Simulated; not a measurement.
Coupled-cluster diagnostics for the cluster Os₂O₂⁺.

Geometry of the doublet (PBE0-D4/def2-TZVP):

```tsv
atom	x (Å)	y (Å)	z (Å)
Os1	-1.191	0.403	-0.126
Os2	0.855	-0.896	0.432
O3	0.259	0.848	0.914
O4	0.077	-0.355	-1.221
```

In the def2 sets Os takes a core potential; there is no spin–orbit coupling. Correlated methods freeze 2 core orbitals; core or outer-core shells of Os are correlated, in sets that lack core-valence functions. Another isomer (doublet) lies 1.51 eV lower at PBE0-D4/def2-TZVP; other spin states weren't run for this one.

(1) Estimate the CCSD(T) correlation energy, the shares of MP2 and (T), T1 and the reference's ⟨S²⟩ for: charge 1, doublet, own geometry in def2-SVP; and the rough time on 4 threads of Arm Neoverse V1 on a shared host.

Answers

(1) 
| state | basis | correlation (eV) | MP2 share (%) | (T) share (%) | T1 | ⟨S²⟩ (pure) | wall time | remarks |
| --- | --- | --- | --- | --- | --- | --- | --- | --- |
| charge 1, doublet, own geometry | def2-SVP | -28.508 | 95.5 | 5.5 | 0.074 | 2.75 (0.75) | 28 s | large T1, spin-contaminated |
Customary marks for T1 are 0.02 (closed shells), 0.045 (open shells) and about 0.05 (3d metals). T1 exceeds 0.02 in 1 of 1 rows and 0.045 in 1; the higher it lies, the less the single-reference result can be trusted.
